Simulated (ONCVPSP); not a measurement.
## Building the ONCV potential for At (PBE, non-relativistic).

At (Z = 85), optimised norm-conserving Vanderbilt (ONCV), made with ONCVPSP 4.0.1 (PBE, non-relativistic). Core [Xe], reference 4f14 5d10 6s2 6p4 (charge +1). Waves: 6s: rc 2.05 bohr, ncon 3, nbas 6, qcut 3.3 1/bohr, 2 projectors, debl 3.6 Ha; 6p: rc 1.85 bohr, ncon 4, nbas 7, qcut 4.3 1/bohr, 2 projectors, debl 1.5 Ha; 5d: rc 1.30 bohr, ncon 4, nbas 9, qcut 14.1 1/bohr, 3 projectors, debl 0.4 Ha; 4f: rc 0.80 bohr, ncon 5, nbas 9, qcut 21.4 1/bohr, 1 projector. Local part: polynomial inside 0.60 bohr (lpopt 4, dvloc0 2 Ha). Core correction: none.

In the d channel the program set the typed energies aside and used -1.963, 0.250, 0.650 Ha.

All-electron outer shells of the reference configuration (PBE, non-relativistic, ld1.x):

```json
{"shell": "4f", "level (eV)": "-227.93", "outermost node (bohr)": "–", "outermost maximum (bohr)": "0.32"}
{"shell": "5s", "level (eV)": "-157.29", "outermost node (bohr)": "0.48", "outermost maximum (bohr)": "0.82"}
{"shell": "5p", "level (eV)": "-118.40", "outermost node (bohr)": "0.48", "outermost maximum (bohr)": "0.86"}
{"shell": "5d", "level (eV)": "-53.43", "outermost node (bohr)": "0.49", "outermost maximum (bohr)": "0.96"}
{"shell": "6s", "level (eV)": "-23.13", "outermost node (bohr)": "1.04", "outermost maximum (bohr)": "1.93"}
{"shell": "6p", "level (eV)": "-14.45", "outermost node (bohr)": "1.11", "outermost maximum (bohr)": "2.19"}
```

Calculated quality:

```
Cutoffs needed           : 226 Ha and 496 Ha (the cutoffs (Ha) at which the residual kinetic energy of the hardest occupied pseudo-wave falls to 1 and 0.1 mHa per electron)
Ghost test               : ghosts flagged at negative energy: s at -740.2 eV, s at -86.1 eV, p at -96.5 eV; GHOST(+) flagged for p at 85.8 eV; a true bound ghost makes a file unfit for plane-wave use
Largest excitation error : +21 meV (all-electron minus pseudo) for 4f14 5d10 6s2 6p1, out of 4 test configurations
```

Generation and tests took about 6.2 s on one core of a shared server CPU.
